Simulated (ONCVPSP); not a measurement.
# Cutoff test, Fr (Z = 87), ONCV

- Element: Fr (Z = 87)
- Generator: ONCVPSP 4.0.1
- Type: optimised norm-conserving Vanderbilt (ONCV)
- Functional: LDA (Perdew-Zunger)
- Relativity: scalar-relativistic
- Frozen core: [Xe] 4f14 5d10
- Valence charge: 9
- Reference configuration: 6s2 6p6 7s0.75 (charge +0.25)
- Partial waves: 6s+7s: rc 3.15 bohr, ncon 4, nbas 9, qcut 3.5 1/bohr, 2 projectors; 6p: rc 2.90 bohr, ncon 4, nbas 7, qcut 5.1 1/bohr, 2 projectors, debl 2.4 Ha; d scattering state at 0.18 Ha: rc 2.85 bohr, ncon 4, nbas 8, qcut 2.9 1/bohr, 1 projector; f scattering state at 0.28 Ha: rc 3.05 bohr, ncon 3, nbas 6, qcut 3.5 1/bohr, 2 projectors, debl 2 Ha
- Local potential: polynomial inside 2.70 bohr (lpopt 3, dvloc0 1 Ha)
- Core correction: Teter function, fcfact 4.75, rcfact 1.75

In the d channel the program set the typed energies aside and used 0.050 Ha.

Problem. For each optimised wave give the share of its norm inside rc, the residual kinetic energy above qcut (Ha) and the cutoffs (Ha) for errors of 10, 1, 0.1 and 0.01 mHa per electron.

Solution.

```json
{"wave": "6s", "norm inside rc": "0.978", "residual KE": "5.9e-06", "10 mHa": "1.5", "1 mHa": "3.0", "0.1 mHa": "4.7", "0.01 mHa": "5.8"}
{"wave": "7s", "norm inside rc": "0.098", "residual KE": "1.4e-05", "10 mHa": "1.2", "1 mHa": "3.2", "0.1 mHa": "5.0", "0.01 mHa": "7.1"}
{"wave": "6p", "norm inside rc": "0.816", "residual KE": "7.7e-08", "10 mHa": "2.7", "1 mHa": "6.9", "0.1 mHa": "8.9", "0.01 mHa": "10.4"}
{"wave": "p projector 2", "norm inside rc": "0.169", "residual KE": "5.4e-06", "10 mHa": "6.2", "1 mHa": "9.3", "0.1 mHa": "11.1", "0.01 mHa": "12.8"}
{"wave": "d projector 1", "norm inside rc": "0.387", "residual KE": "4.4e-05", "10 mHa": "2.0", "1 mHa": "2.9", "0.1 mHa": "4.0", "0.01 mHa": "12.8"}
{"wave": "f projector 1", "norm inside rc": "0.415", "residual KE": "8.1e-03", "10 mHa": "5.9", "1 mHa": "15.9", "0.1 mHa": "29.1", "0.01 mHa": "63.0"}
{"wave": "f projector 2", "norm inside rc": "0.237", "residual KE": "4.1e-01", "10 mHa": "21.8", "1 mHa": "33.2", "0.1 mHa": "67.4", "0.01 mHa": "not reached"}
```

The occupied waves need 6.9 Ha and 8.9 Ha for 1 and 0.1 mHa. The cutoffs count occupied waves only; projector 2 of the f channel, the hardest unoccupied one, needs 33 Ha at the loose tolerance.

The ONCVPSP run behind this needed 3.8 s (wall time) on one thread (processor not recorded).
